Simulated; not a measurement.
Born–Oppenheimer molecular dynamics of BrH5Sn (7 atoms, charge 0, multiplicity 1). It starts at the highest image of a converged band, a first-order saddle point between two minima.

Computed with RKS PBE0-D4/def2-SVP.

```json
{
  "ensemble": "NVE (velocity Verlet)",
  "time step": "0.5 fs",
  "steps asked": "200",
  "starting velocities drawn for": "100 K",
  "seed": "11499"
}
```

Frames 2.5 fs apart, positions in Å, forces in eV/Å.

Velocities at 40 fs (Å/ps):

```
Sn -2.66 0.29 -0.03
H 50.45 -23.34 71.91
H -28.96 7.75 43.05
H 12.05 -19.71 -16.17
H 16.47 1.31 0.59
Br 2.80 0.29 -2.05
H 41.37 -22.74 67.10
```

```xyz
7
Properties=species:S:1:pos:R:3:forces:R:3 time_fs=40 energy_less_start_eV=-1.012 T=1666
Sn -0.192 0.003 -0.145 -1.94 0.23 0.27
H 0.729 -0.560 3.025 0.29 -0.07 0.14
H 1.281 0.301 0.688 -0.33 -0.01 0.04
H -0.616 1.275 -1.251 0.17 -0.29 0.28
H -0.297 -1.551 -0.869 0.07 0.13 0.15
Br -2.744 0.008 1.355 2.09 0.00 -0.95
H 0.015 -0.444 2.817 -0.36 0.01 0.08
7
Properties=species:S:1:pos:R:3:forces:R:3 time_fs=42.5 energy_less_start_eV=-1.109 T=1816
Sn -0.199 0.004 -0.145 -1.88 0.04 0.65
H 0.855 -0.619 3.206 -0.51 0.06 -0.11
H 1.199 0.320 0.796 -0.29 -0.01 -0.01
H -0.581 1.220 -1.284 0.08 0.02 0.08
H -0.254 -1.545 -0.863 0.06 0.00 0.12
Br -2.736 0.009 1.349 2.09 0.00 -0.99
H 0.118 -0.502 2.990 0.45 -0.11 0.26
7
Properties=species:S:1:pos:R:3:forces:R:3 time_fs=45 energy_less_start_eV=-1.189 T=1940
Sn -0.207 0.004 -0.145 -1.85 -0.16 1.07
H 0.958 -0.676 3.382 0.15 -0.04 0.07
H 1.100 0.339 0.904 -0.19 0.00 -0.04
H -0.542 1.165 -1.313 -0.01 0.34 -0.17
H -0.208 -1.540 -0.850 0.05 -0.16 0.08
Br -2.727 0.010 1.343 2.04 -0.01 -1.04
H 0.239 -0.565 3.175 -0.19 0.01 0.02
7
Properties=species:S:1:pos:R:3:forces:R:3 time_fs=47.5 energy_less_start_eV=-1.251 T=2036
Sn -0.216 0.005 -0.144 -1.87 -0.21 1.26
H 1.067 -0.735 3.562 0.33 -0.06 0.10
H 0.990 0.358 1.009 -0.09 0.02 -0.09
H -0.503 1.131 -1.351 -0.03 0.42 -0.21
H -0.158 -1.543 -0.831 0.04 -0.20 0.08
Br -2.716 0.010 1.336 1.98 -0.01 -1.09
H 0.351 -0.628 3.363 -0.37 0.05 -0.06
7
Properties=species:S:1:pos:R:3:forces:R:3 time_fs=50 energy_less_start_eV=-1.305 T=2120
Sn -0.226 0.006 -0.142 -1.89 -0.12 1.14
H 1.191 -0.796 3.747 -0.51 0.07 -0.13
H 0.874 0.378 1.109 -0.02 0.03 -0.18
H -0.466 1.120 -1.400 0.02 0.20 0.04
H -0.106 -1.557 -0.808 0.03 -0.08 0.11
Br -2.704 0.011 1.328 1.88 -0.02 -1.13
H 0.447 -0.689 3.549 0.48 -0.07 0.15
7
Properties=species:S:1:pos:R:3:forces:R:3 time_fs=52.5 energy_less_start_eV=-1.339 T=2172
Sn -0.237 0.006 -0.140 -1.85 -0.02 0.95
H 1.292 -0.855 3.926 0.11 -0.02 0.02
H 0.756 0.399 1.197 0.06 0.03 -0.30
H -0.427 1.121 -1.446 0.06 -0.07 0.36
H -0.052 -1.576 -0.778 -0.01 0.10 0.16
Br -2.690 0.012 1.319 1.76 -0.03 -1.16
H 0.564 -0.753 3.742 -0.14 0.02 -0.03
7
Properties=species:S:1:pos:R:3:forces:R:3 time_fs=55 energy_less_start_eV=-1.352 T=2192
Sn -0.248 0.007 -0.138 -1.73 0.00 0.93
H 1.398 -0.914 4.106 0.37 -0.05 0.08
H 0.643 0.422 1.268 0.15 0.03 -0.40
H -0.385 1.118 -1.471 0.04 -0.20 0.49
H 0.001 -1.590 -0.739 -0.06 0.21 0.16
Br -2.675 0.012 1.310 1.62 -0.05 -1.18
H 0.674 -0.816 3.934 -0.39 0.05 -0.09
7
Properties=species:S:1:pos:R:3:forces:R:3 time_fs=57.5 energy_less_start_eV=-1.374 T=2226
Sn -0.261 0.007 -0.135 -1.60 -0.05 1.11
H 1.520 -0.976 4.289 -0.50 0.07 -0.12
H 0.539 0.447 1.315 0.28 0.04 -0.40
H -0.341 1.105 -1.468 -0.03 -0.12 0.37
H 0.050 -1.592 -0.691 -0.09 0.18 0.12
Br -2.658 0.013 1.299 1.45 -0.06 -1.18
H 0.768 -0.877 4.122 0.49 -0.06 0.10
7
Properties=species:S:1:pos:R:3:forces:R:3 time_fs=60 energy_less_start_eV=-1.401 T=2267
Sn -0.275 0.008 -0.131 -1.47 -0.15 1.43
H 1.620 -1.034 4.467 0.09 -0.01 0.01
H 0.451 0.474 1.339 0.43 0.08 -0.31
H -0.299 1.085 -1.444 -0.10 0.12 0.03
H 0.094 -1.584 -0.635 -0.10 0.03 0.04
Br -2.641 0.014 1.288 1.25 -0.09 -1.17
H 0.883 -0.940 4.314 -0.10 0.01 -0.03
7
Properties=species:S:1:pos:R:3:forces:R:3 time_fs=62.5 energy_less_start_eV=-1.413 T=2287
Sn -0.289 0.008 -0.127 -1.34 -0.22 1.66
H 1.724 -1.093 4.645 0.40 -0.05 0.08
H 0.390 0.506 1.345 0.55 0.12 -0.18
H -0.262 1.072 -1.418 -0.15 0.33 -0.29
H 0.133 -1.574 -0.578 -0.10 -0.12 -0.04
Br -2.623 0.014 1.276 1.04 -0.11 -1.13
H 0.994 -1.003 4.504 -0.41 0.05 -0.09
7
Properties=species:S:1:pos:R:3:forces:R:3 time_fs=65 energy_less_start_eV=-1.443 T=2333
Sn -0.304 0.009 -0.122 -1.13 -0.12 1.61
H 1.845 -1.154 4.827 -0.50 0.06 -0.09
H 0.361 0.545 1.339 0.60 0.13 -0.11
H -0.234 1.078 -1.409 -0.19 0.28 -0.33
H 0.165 -1.570 -0.523 -0.12 -0.16 -0.09
Br -2.603 0.015 1.263 0.84 -0.13 -1.07
H 1.087 -1.063 4.691 0.49 -0.06 0.08
7
Properties=species:S:1:pos:R:3:forces:R:3 time_fs=67.5 energy_less_start_eV=-1.501 T=2422
Sn -0.320 0.009 -0.116 -0.77 0.13 1.34
H 1.945 -1.213 5.005 0.06 -0.01 0.01
H 0.367 0.591 1.327 0.55 0.09 -0.17
H -0.217 1.099 -1.417 -0.24 -0.01 -0.08
H 0.189 -1.576 -0.473 -0.17 -0.06 -0.11
Br -2.584 0.015 1.249 0.63 -0.14 -0.97
H 1.201 -1.126 4.881 -0.07 0.01 -0.02
```

Of the whole run (100 fs, mean temperature of the second half 2290 K): The conserved energy stayed within 0.048 meV per atom of its start (net change 0.04 meV per atom), so the integration is sound. The kinetic energy rose, since the run started high on the potential surface and went downhill. It ends in pieces (BrH3Sn + H2), so much of that is their flight and rotation, not heat. A run of 0.1 ps of so small a system gives no equilibrium averages. The orbitals stay closed-shell, which can raise the energy where a bond breaks towards radicals; this wasn't checked here.

Time of the run: 12 min on 1 thread of Arm Neoverse V1, with other jobs on the host, peak memory 0.21 GiB.
